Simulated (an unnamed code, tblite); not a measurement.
Isomers of Si$_{4}$C$_{4}$⁻ (doublet), found by a short tight-binding search and relaxed with r2SCAN-D4/def2-SVPD in the unnamed code.

The xTB rows come from tblite. HSE06 is defined as in plane-wave codes, on full-range PBE exchange.

Run but left out: HF/def2-SVPD, MP2/def2-SVPD, CCSD/def2-SVPD, CCSD(T)/def2-SVPD (A: ⟨S²⟩ 2.75, where a pure state has 0.75).

Other spin states weren't relaxed.

A:

Cartesian coordinates in Å:
```
Si 0.350 -0.272 -0.985
Si 5.258 1.722 -1.276
Si 2.179 0.867 -0.177
Si -4.866 -1.342 1.769
C -1.049 -0.439 0.034
C -2.194 -0.718 0.535
C 3.684 1.171 -0.977
C -3.362 -0.989 1.078
```

B:

```xyz
8

Si    1.611    1.126   -0.270
Si   -1.486   -1.048   -1.317
Si    1.428    1.915    1.939
Si    1.409   -1.324   -0.929
C    -1.021    0.525    0.650
C    -0.094   -2.131   -1.261
C     0.142    1.127    0.971
C    -1.989   -0.190    0.217
```

Estimate which lies lowest at each level, and how far above it the others are (eV).


```tsv
level	A	B
GFN1-xTB	0.00	0.83
GFN2-xTB	0.00	0.17
PBE-D4/def2-TZVPD	0.20	0.00
r2SCAN-D4/def2-TZVPD	0.08	0.00
PBE0-D4/def2-TZVPD	0.35	0.00
HSE06-D4/def2-TZVPD	0.30	0.00
```
Point groups (tolerance 0.1 Å): A Cs, B not assigned. Lower isomers may exist.

Run times (inputs of 8 atoms), wall time, on Arm Neoverse V2: PBE0-D4/def2-TZVPD single point in the unnamed code (2 runs), 93 to 98 s each on 4 threads. The hosts were shared with other jobs. The unnamed code was a development build.
